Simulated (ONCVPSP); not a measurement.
# actinium: one change to an ONCV potential, before and after

* Element: actinium (Ac)
* Generator: ONCVPSP 4.0.1
* Type: optimised norm-conserving Vanderbilt (ONCV)
* Functional: LDA (Perdew-Zunger)
* Relativity: scalar-relativistic
* Frozen core: [Xe] 4f14 5d10
* Valence charge: 11
* Reference configuration: 6s2 6p6 6d1 7s2
* Partial waves: 6s+7s: rc 2.30 bohr, ncon 4, nbas 8, qcut 4.2 1/bohr, 2 projectors; 6p: rc 2.80 bohr, ncon 3, nbas 7, qcut 3.9 1/bohr, 2 projectors, debl 0.5 Ha; 6d: rc 3.15 bohr, ncon 4, nbas 9, qcut 3.1 1/bohr, 2 projectors, debl 0.9 Ha; f scattering state at 0.21 Ha: rc 2.95 bohr, ncon 4, nbas 7, qcut 4.3 1/bohr, 1 projector
* Local potential: polynomial inside 1.90 bohr (lpopt 5, dvloc0 0 Ha)
* Core correction: polynomial model core, fcfact 0.2

In the p channel the program set the typed energies aside and used -0.744, 0.250 Ha. In the f channel the program set the typed energies aside and used -0.004 Ha.

Change: core correction Teter function, fcfact 6, rcfact 1.75.

Cutoffs: the cutoffs (Ha) at which the residual kinetic energy of the hardest occupied pseudo-wave falls to 1 and 0.1 mHa per electron; they do not see the model core or the augmentation charge, which bear on the density cutoff. Errors are all-electron minus pseudo energies relative to the spin-unpolarised reference configuration.

**Question.** What does the change do?

**Answer.** The potential gets neither clearly harder nor softer (7.8 Ha and 19 Ha → 7.8 Ha and 19 Ha); of the 3 tests that both files solve, the error grows in 3 and shrinks in 0 by more than 15 % and 0.3 meV (median size 8.7 → 25.6 meV); neither file shows a bound ghost. A model core, the more so a compact one, raises the density cutoff, which this test does not measure.

| quantity | base | changed |
| --- | --- | --- |
| cutoff, loose | 7.8 Ha | 7.8 Ha |
| cutoff, tight | 19 Ha | 19 Ha |
| bound ghosts | none | none |
| GHOST(+) flags under 300 eV | s at 51.9 eV | s at 51.9 eV |
| tests with a reliable result | 3 of 4 | 3 of 4 |
| error for 6s2 6p6 6d1 7s1, meV [ΔE 6.46 eV] | -2.4 | -4.4 |
| error for 6s2 6p6 6d1 7s0, meV [ΔE 17.99 eV] | -8.7 | -26 |
| error for 6s2 6p6 6d2 7s0, meV [ΔE 7.83 eV] | -15 | -27 |
| s: phases at 2.34 bohr within 0.05 rad from the reference energy up to (Ha; the scan ends near 5) | 1.3 | 1.3 |
| p: phases at 2.85 bohr within 0.05 rad from the reference energy up to (Ha; the scan ends near 5) | 2.3 | 2.3 |
| d: phases at 3.19 bohr within 0.05 rad from the reference energy up to (Ha; the scan ends near 5) | 3.2 | 3.2 |
| f: phases at 2.99 bohr within 0.05 rad from the reference energy up to (Ha; the scan ends near 5) | 0.3 | 0.3 |
| rms error of d²Exc/dni dnj with the model core, mHa | 0.30 | 3.00 |

Base: The cutoffs count occupied waves only; projector 1 of the f channel, the hardest unoccupied one, needs 20 Ha at the loose tolerance. Changed file: The cutoffs count occupied waves only; projector 1 of the f channel, the hardest unoccupied one, needs 20 Ha at the loose tolerance.

Of two timed runs behind this, the shorter needed 5.6 s of wall time and the longer 5.7 s, on one thread (processor not recorded).
